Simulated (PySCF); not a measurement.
Members of one family of related compounds. Method: TDDFT B3LYP/def2-SVPD, vertical, gas phase, core orbitals frozen in the response (PySCF). Geometries: PBE0-D3(BJ)/def2-SVP; one conformer of each isolated species. Triplets are in the Tamm–Dancoff approximation. 'Strongest' means the level of largest summed f among the lowest 10 singlets; it needn't be the same kind of state in each. Relativistic effects are left out although some hold elements past zinc.

**Question.** Rank by computed lowest triplet energy, lowest first.
A. `ClB(Cl)c1cc[n+]([GaH3-])cc1`
B. `c1cc(OC=O)cc[n+]1[GaH3-]`
C. `C=Cc1cc[n+]([GaH3-])cc1`
D. `COC1=CC=[N+]([GaH3-])C=C1`
E. `CSc1cc[n+]([GaH3-])cc1`

**Answer.** A (2.91 eV), C (3.10 eV), E (3.56 eV), B (3.71 eV), D (4.01 eV).

```csv
SMILES,T1 (eV),HOMO (eV),strongest (eV),α (au),f (S1),first f ≥ 0.01 (nm),S1 mainly
ClB(Cl)c1cc[n+]([GaH3-])cc1,2.91,-7.16,5.45,146.3,0.067,403,H→L (99%)
C=Cc1cc[n+]([GaH3-])cc1,3.10,-6.90,4.97,132.4,0.076,341,H→L (99%)
CSc1cc[n+]([GaH3-])cc1,3.56,-7.03,3.91,136.4,0.001,317,H-1→L (85%)
O=COc1cc[n+]([GaH3-])cc1,3.71,-7.03,5.81,121.4,0.056,315,H→L (99%)
COc1cc[n+]([GaH3-])cc1,4.01,-6.80,5.85,119.5,0.046,280,H→L (97%)
```

H and L stand for HOMO and LUMO.

- `ClB(Cl)c1cc[n+]([GaH3-])cc1`: Löwdin shares by element: HOMO hydrogen 55% or more, gallium 39%; LUMO carbon 25% or more, boron 22%, nitrogen 13% (atoms not listed hold the other 40%).
- `C=Cc1cc[n+]([GaH3-])cc1`: Löwdin shares by element: HOMO hydrogen 53% or more, gallium 38%; LUMO carbon 45% or more, nitrogen 15% (atoms not listed hold the other 40%).
- `CSc1cc[n+]([GaH3-])cc1`: Löwdin shares by element: HOMO hydrogen 54% or more, gallium 39%; LUMO carbon 45% or more, nitrogen 21% (atoms not listed hold the other 35%).
- `O=COc1cc[n+]([GaH3-])cc1`: Löwdin shares by element: HOMO hydrogen 55% or more, gallium 39%; LUMO carbon 30% or more, nitrogen 16%, oxygen 11% or more (atoms not listed hold the other 43%).
- `COc1cc[n+]([GaH3-])cc1`: Löwdin shares by element: HOMO hydrogen 53% or more, gallium 38%; LUMO carbon 51% or more, nitrogen 20% (atoms not listed hold the other 29%).

Time and hardware: 5 timed runs behind this (TDDFT B3LYP/def2-SVPD; inputs of 17 to 19 atoms) took 6.3 to 13 min of wall time each (median 8.2 min), on one thread of various Arm Neoverse processors. The hosts were shared with other jobs.
